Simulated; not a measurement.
The numbers below are computed, except where a source is named.
All-electron atom: Ac in [Hg] 6p5.75 6d1 7s2 7p0.25 (fractional occupations, a model configuration). Code: a radial shooting solver on a logarithmic mesh with Libxc functionals. Model: Dirac Kohn-Sham, PBE, spin-unpolarised, spherical densities, point nucleus; open shells fill j = l - 1/2 first.

Normalised radial functions P(r) = r R(r) (large component), r in bohr:

r,7p1/2,7p3/2
0.0006673,0.0017,0.0001
0.0007894,0.0019,0.0002
0.0009338,0.0023,0.0002
0.001105,0.0026,0.0003
0.001296,0.0031,0.0005
0.001533,0.0036,0.0006
0.001814,0.0042,0.0008
0.002146,0.0050,0.0011
0.002538,0.0060,0.0015
0.003003,0.0071,0.0020
0.003552,0.0085,0.0027
0.004202,0.0102,0.0037
0.004971,0.0123,0.0049
0.005833,0.0146,0.0063
0.0069,0.0174,0.0083
0.008162,0.0208,0.0107
0.009656,0.0246,0.0137
0.01142,0.0288,0.0173
0.01351,0.0333,0.0215
0.01598,0.0378,0.0261
0.01891,0.0418,0.0310
0.02237,0.0446,0.0356
0.02625,0.0454,0.0391
0.03105,0.0432,0.0410
0.03673,0.0368,0.0398
0.04345,0.0254,0.0343
0.05139,0.0087,0.0235
0.0608,-0.0121,0.0074
0.07192,-0.0344,-0.0127
0.08508,-0.0533,-0.0338
0.1006,-0.0628,-0.0505
0.1181,-0.0578,-0.0567
0.1397,-0.0350,-0.0479
0.1653,0.0034,-0.0219
0.1955,0.0472,0.0165
0.2313,0.0807,0.0553
0.2736,0.0872,0.0785
0.3236,0.0578,0.0724
0.3828,-0.0023,0.0336
0.4528,-0.0722,-0.0273
0.5314,-0.1210,-0.0847
0.6286,-0.1282,-0.1182
0.7436,-0.0800,-0.1055
0.8797,0.0119,-0.0446
1.041,0.1160,0.0463
1.231,0.1939,0.1361
1.456,0.2150,0.1923
1.723,0.1664,0.1927
2.038,0.0559,0.1315
2.391,-0.0842,0.0263
2.829,-0.2371,-0.1106
3.346,-0.3674,-0.2483
3.958,-0.4535,-0.3621
4.682,-0.4818,-0.4314
5.539,-0.4510,-0.4448
6.552,-0.3769,-0.4078
7.751,-0.2837,-0.3374
9.169,-0.1911,-0.2514
10.76,-0.1165,-0.1701
12.73,-0.0602,-0.0994
15.06,-0.0267,-0.0507
17.81,-0.0099,-0.0223
21.07,-0.0031,-0.0083

7p1/2: eigenvalue -1.754 eV, 5 radial nodes at r = 0.0553, 0.163, 0.381, 0.863, 2.18 bohr, <r> = 5.56 bohr, 90 % of the charge inside 8.27 bohr. 7p3/2 (empty): eigenvalue -1.220 eV, 5 radial nodes at r = 0.0649, 0.183, 0.422, 0.959, 2.47 bohr, <r> = 6.40 bohr, 90 % of the charge inside 9.56 bohr.

Timing: the run behind this took 0.31 s (wall time) on one thread (processor not recorded).
